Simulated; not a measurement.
Species: Bi+. Configuration: [Hg] 6p2. Calculated with a radial shooting solver on a logarithmic mesh with Libxc functionals: non-relativistic Kohn-Sham, RPBE, spin-polarised, spherical densities, point nucleus; open shells are filled with parallel spins first (spin-orbit coupling, left out, can overturn this in heavy ions); relativity is left out, which matters for an element this heavy.

Normalised radial functions P(r) = r R(r), r in bohr:

r,6s up,6p up
0.001515,0.0262,0.0008
0.002053,0.0339,0.0015
0.002804,0.0434,0.0028
0.003801,0.0537,0.0049
0.005151,0.0641,0.0084
0.007037,0.0726,0.0145
0.009537,0.0751,0.0240
0.01293,0.0665,0.0380
0.01766,0.0401,0.0574
0.02393,-0.0059,0.0790
0.03269,-0.0667,0.0960
0.04431,-0.1148,0.0926
0.06005,-0.1109,0.0520
0.08204,-0.0215,-0.0321
0.1112,0.1139,-0.1180
0.1507,0.1712,-0.1274
0.2059,0.0317,-0.0019
0.279,-0.1952,0.1646
0.3781,-0.2115,0.1725
0.5166,0.0972,-0.0579
0.7001,0.3687,-0.2913
0.9488,0.2192,-0.2434
1.296,-0.2882,0.1152
1.757,-0.6885,0.5020
2.381,-0.7295,0.6802
3.252,-0.4680,0.5688
4.408,-0.1838,0.3098
5.974,-0.0428,0.1115
8.161,-0.0045,0.0209

6s up: eigenvalue -19.129 eV, 5 radial nodes at r = 0.0232, 0.0863, 0.215, 0.477, 1.10 bohr, <r> = 2.39 bohr, 90 % of the charge inside 3.45 bohr. 6p up: eigenvalue -12.024 eV, 4 radial nodes at r = 0.0738, 0.207, 0.485, 1.19 bohr, <r> = 2.85 bohr, 90 % of the charge inside 4.17 bohr.

Timing: the run behind this took 0.27 s (wall time) on one thread (processor not recorded).
